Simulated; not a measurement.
Results of a calculation; reference values are marked as such.
Ar I, 18 electrons, occupied as [Ar] (the NIST ground configuration).

Code: a radial shooting solver on a logarithmic mesh with Libxc functionals. Model: scalar-relativistic Kohn-Sham, PBE, spin-polarised, spherical densities, finite nucleus; Fermi nuclear charge, rms radius 3.4274 fm.

Energy parts (hartree):
| part | energy |
|---|---|
| total | -529.22919 |
| kinetic | 531.98699 |
| electron-nucleus | -1262.76160 |
| Hartree | 232.36051 |
| exchange-correlation | -30.81509 |

Orbitals (lengths in bohr, moments of r in powers of bohr; r(90%) holds 90 % of the orbital's charge):
orbital,occ.,eigenvalue (hartree),<1/r>,<r^4>,r(90%)
1s,2,-114.6707,17.69,0.0002523,0.153
2s,2,-10.91418,3.552,0.07427,0.646
2p,6,-8.44816,3.453,0.06588,0.624
3s,2,-0.89253,0.9881,9.075,2.14
3p,6,-0.37741,0.8280,22.21,2.65

The highest occupied level is 3p at -10.270 eV. The density falls to 0.001 e/bohr^3 at r = 3.75 bohr. For comparison, the ionisation energy in NIST's Atomic Spectra Database is 15.760 eV (measured). In exact Kohn-Sham theory the highest level is minus the ionisation energy, but local and semilocal functionals leave it too shallow, through self-interaction and a potential that decays too fast; potentials with the right tail come closer. The electron density at the nucleus is 4353 e/bohr^3 (large components only).

Run time: the run behind this took 0.16 s of wall time on one thread (processor not recorded).
